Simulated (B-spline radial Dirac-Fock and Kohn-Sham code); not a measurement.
The La-like isoelectronic sequence (57 electrons), Z = 73 to 85

The computed values come from an atomic code on a B-spline grid: multi-electron Dirac-Fock with separately optimised hole states, Breit and Lamb-shift corrections added in first order. Binding energies in eV, tabulated ground configurations ([Kr] 4d10 4f11 throughout). Correlation energy is missing from these numbers.

```
  ion       1s   3d5/2   4d3/2   4d5/2  outermost level  NIST ionisation energy
Ta¹⁶⁺  67795.3  2112.4   601.7   589.5       379.3 (4f)                396 ± 20
 W¹⁷⁺  69942.9  2222.6   652.1   638.9       421.6 (4f)             420.7 ± 1.4
Re¹⁸⁺  72134.3  2336.0   704.5   690.1       465.7 (4f)                476 ± 24
Os¹⁹⁺  74369.4  2452.5   758.7   743.1       511.7 (4f)                520 ± 30
Ir²⁰⁺  76650.1  2572.2   814.8   798.0       559.5 (4f)                560 ± 30
Pt²¹⁺        ?       ?       ?       ?                ?                       ?
Au²²⁺  81348.7  2820.8   932.7   913.1       660.5 (4f)                650 ± 40
Hg²³⁺  83768.3  2949.7   994.4   973.4       713.7 (4f)                710 ± 40
Tl²⁴⁺  86236.2  3081.8  1058.0  1035.4       768.7 (4f)                760 ± 40
Pb²⁵⁺  88752.8  3216.9  1123.5  1099.2       825.5 (4f)                810 ± 40
Bi²⁶⁺  91319.3  3355.0  1190.8  1164.8       884.0 (4f)                870 ± 50
Po²⁷⁺  93936.0  3496.3  1260.0  1232.1       944.3 (4f)                930 ± 50
At²⁸⁺  96606.0  3640.5  1331.0  1301.2      1006.4 (4f)                990 ± 50
```

Task: Fill in the row of Pt²¹⁺.

Result: 1s 78976.1, 3d5/2 2694.9, 4d3/2 872.8, 4d5/2 854.7, outermost 609.1 (4f), NIST 610 ± 30 eV.

NIST's values are for the lowest levels; a dash marks a value that is missing or belongs to another shell. Their kind here: semi-empirical, theoretical. Where a p, d or f shell is open in either ion the computed value averages over both j values and all terms, while the table refers to the lowest levels; that difference holds spin-orbit splitting (largest in heavy or highly charged ions), term energies where several electrons share open shells, and correlation, and it can reach 10 % or more.
